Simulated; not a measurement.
input.yaml

```yaml
crystal:
  periodic: [false, false, false]
  atoms:
    - { symbol: Si, position_ang: [0.0, 0.0, 0.0] }
    - { symbol: O, position_ang: [0.0, 0.0, 2.03] }
    - { symbol: H, position_ang: [-0.9095, -0.2814, 2.3671] }
    - { symbol: H, position_ang: [1.3768, 0.0, -0.4862] }
    - { symbol: H, position_ang: [-0.6877, 1.1914, -0.4862] }
    - { symbol: F, position_ang: [-0.7489, -1.2974, -0.5295] }
    - { symbol: P, position_ang: [1.2944, -1.9656, 0.782] }
    - { symbol: H, position_ang: [0.4981, -3.1353, 0.6631] }
    - { symbol: H, position_ang: [2.4646, -2.108, -0.0096] }
    - { symbol: H, position_ang: [0.6725, -1.0212, 1.8891] }
basis:
  gaussian: { orbitals: def2-SVP }
hamiltonian:
  xc: pbe0
  dispersion: d4
relax:
  f_tol: 0.15
  max_steps: 25
  restrain:
    - { distance: [0, 6], at: 2.18, k: 30.0 }
    - { distance: [9, 1], at: 1.01, k: 30.0 }
    - { distance: [0, 1], at: 2.88, k: 30.0 }
    - { distance: [9, 6], at: 2.62, k: 30.0 }
```

Command:

```bash
$ dft run input.yaml --threads 2 --pin off --max-ram 3072MiB --backend cpu --events-out ev --progress --plain --runs-dir out
```

Hardware: 2 threads of AMD EPYC (Zen 3) (shared host).

Problem. Roughly how long does this run take, and how much memory?

Solution. 2.1 min, with a peak of 0.2 GiB, for 21 ionic steps.
